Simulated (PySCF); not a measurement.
Compound: C2H6GeS2.
InChI=1S/C2H6GeS2/c1-2(4)3-5/h5H,3H2,1H3

Torsions of this conformer, `[CH3:1][C:2](=[S:3])[GeH2:4][SH:5]`: C1–C2–Ge4–S5 51°, H–S5–Ge4–C2 65°.

The closed-shell ground state was solved at several levels (PySCF, density fitting, gas phase). Isolated species at its PBE0-D3(BJ)/def2-SVP geometry (one conformer only). The calculation is non-relativistic and has no spin–orbit coupling, an omission that weighs most on germanium.

```tsv
level	basis functions	HOMO (eV)	LUMO (eV)	gap (eV)	dipole (D)
PBE0/pcSseg-2	305	-6.45	-2.60	3.85	1.03
PBE0/pcSseg-1	153	-6.46	-2.60	3.86	0.83
```

What might CAM-B3LYP/def2-SVPD (180 basis functions) give for the same quantities?

HOMO -7.77 eV, LUMO -1.49 eV, gap 6.28 eV, dipole 1.06 D.

How far do the dipole and the HOMO energy spread over the levels?

The dipole runs from 0.83 to 1.06 D (mean 0.97 D) and the HOMO from -7.77 to -6.45 eV.

Wall times with 11 atoms in the input: PBE0/pcSseg-1 NMR shielding, 35 s; PBE0/pcSseg-2 NMR shielding, 88 s; TDDFT CAM-B3LYP/def2-SVPD, 2.3 min. They ran on one thread of Arm Neoverse N1. This isn't a like-for-like benchmark. The hosts were shared with other jobs, which can slow a run.
